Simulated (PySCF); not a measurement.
How do the members of this family differ from one of them?

PySCF, CAM-B3LYP/def2-SVPD, density fitting, gas phase; each molecule at its own PBE0-D3(BJ)/def2-SVP geometry, one conformer. Singlet excitations by full TDDFT with frozen cores and triplets by Tamm–Dancoff TDDFT. 

Torsions of the conformers computed, which needn't be the lowest (atom-mapped SMILES):
- `[OH:1][B:2]([OH:3])[C:4]1=[CH:5][O:6][AlH2-:7][O+:8]=[CH:9]1`: O1–B2–C4–C5 180°, H–O1–B2–O3 -1°, H–O3–B2–O1 0°
- `[F:1][C:2]([F:3])=[C:4]([F:5])[C:6]1=[CH:7][O:8][AlH2-:9][O+:10]=[CH:11]1`: C2–C4–C6–C7 -146°
- `[CH3:1][C:2]([CH3:3])([CH3:4])[C:5]1=[CH:6][O:7][AlH2-:8][O+:9]=[CH:10]1`: C1–C2–C5–C6 121°
- `[CH3:1][CH:2]([CH3:3])[O:4][C:5]1=[CH:6][O:7][AlH2-:8][O+:9]=[CH:10]1`: C1–C2–O4–C5 164°, C2–O4–C5–C6 100°
- `[F:1][C:2]([F:3])([F:4])[CH2:5][C:6]1=[CH:7][O:8][AlH2-:9][O+:10]=[CH:11]1`: F1–C2–C5–C6 61°, C2–C5–C6–C7 -87°
- `[SiH3:1][O:2][C:3]1=[CH:4][O:5][AlH2-:6][O+:7]=[CH:8]1`: Si1–O2–C3–C4 1°
- `[O:1]=[C:2]([C:3]1=[CH:4][O:5][AlH2-:6][O+:7]=[CH:8]1)[C:9]([F:10])([F:11])[F:12]`: O1–C2–C3–C4 -177°, O1–C2–C9–F10 -121°
- `[O:1]=[S:2](=[O:3])([C:4]1=[CH:5][O:6][AlH2-:7][O+:8]=[CH:9]1)[C:10]([F:11])([F:12])[F:13]`: O1–S2–C4–C5 -156°, O1–S2–C10–F11 -174°
- `[Cl:1][C:2]([Cl:3])([Cl:4])[C:5]1=[CH:6][O:7][AlH2-:8][O+:9]=[CH:10]1`: Cl1–C2–C5–C6 -3°

Reference: `OB(O)C1=C[O][AlH2-][O+]=C1`, with HOMO energy -8.53 eV, LUMO energy -1.17 eV, lowest singlet excitation 4.42 eV, lowest triplet excitation 3.07 eV, mean polarisability 89.7 au and dipole moment 6.76 D.

Changes against it:

| molecule | Δ HOMO energy (eV) | Δ LUMO energy (eV) | Δ lowest singlet excitation (eV) | Δ lowest triplet excitation (eV) | Δ mean polarisability (au) | Δ dipole moment (D) |
| --- | --- | --- | --- | --- | --- | --- |
| CC(C)OC1=C[O][AlH2-][O+]=C1 | +0.22 | -0.27 | -0.40 | -0.65 | +20.1 | -1.97 |
| [SiH3]OC1=C[O][AlH2-][O+]=C1 | +0.43 | -0.41 | -0.68 | -1.00 | +9.9 | -2.28 |
| O=C(C1=C[O][AlH2-][O+]=C1)C(F)(F)F | -0.82 | -0.84 | -0.10 | +0.19 | +7.7 | -6.18 |
| O=S(=O)(C1=C[O][AlH2-][O+]=C1)C(F)(F)F | -1.08 | -1.11 | 0.00 | +0.32 | +17.9 | -5.35 |
| ClC(Cl)(Cl)C1=C[O][AlH2-][O+]=C1 | -0.44 | -0.63 | -0.17 | -0.12 | +30.9 | -4.60 |

Rows whose labels were lost:

| row | Δ HOMO energy (eV) | Δ LUMO energy (eV) | Δ lowest singlet excitation (eV) | Δ lowest triplet excitation (eV) | Δ mean polarisability (au) | Δ dipole moment (D) |
| --- | --- | --- | --- | --- | --- | --- |
| P | -0.25 | -0.48 | -0.18 | -0.27 | +3.6 | -2.96 |
| Q | +0.22 | -0.10 | -0.24 | -0.44 | +26.2 | -1.55 |
| R | +0.12 | -0.61 | -0.60 | -0.46 | +5.9 | -4.67 |

Which row belongs to which of `FC(F)=C(F)C1=C[O][AlH2-][O+]=C1`, `CC(C)(C)C1=C[O][AlH2-][O+]=C1` and `FC(F)(F)CC1=C[O][AlH2-][O+]=C1`?

P = `FC(F)(F)CC1=C[O][AlH2-][O+]=C1`, Q = `CC(C)(C)C1=C[O][AlH2-][O+]=C1` and R = `FC(F)=C(F)C1=C[O][AlH2-][O+]=C1`. P and Q are told apart most clearly by the mean polarisability (+3.6 against +26.2 au); P and R are told apart most clearly by the dipole moment (-2.96 against -4.67 D); Q and R are told apart most clearly by the dipole moment (-1.55 against -4.67 D).

Fit a straight line for the change of the HOMO energy against that of the lowest triplet excitation over the labelled rows, and test it on P, Q and R.

Over the 5 labelled rows the slope is -1.15 eV/eV, the intercept -0.63 eV, r = -0.99 and the standard error 0.098 eV. P: predicted -0.32, computed -0.25 eV; Q: predicted -0.12, computed +0.22 eV; R: predicted -0.10, computed +0.12 eV. The mean miss is 0.21 eV, against 0.37 eV for guessing the labelled rows' mean: the line carries over to these rows.

Timing: 9 timed runs behind this (TDDFT CAM-B3LYP/def2-SVPD; inputs of 14 to 23 atoms) took 97 s to 12 min of wall time each (median 3.9 min), on one thread of various Arm Neoverse processors. The hosts were shared, so the times are rough.
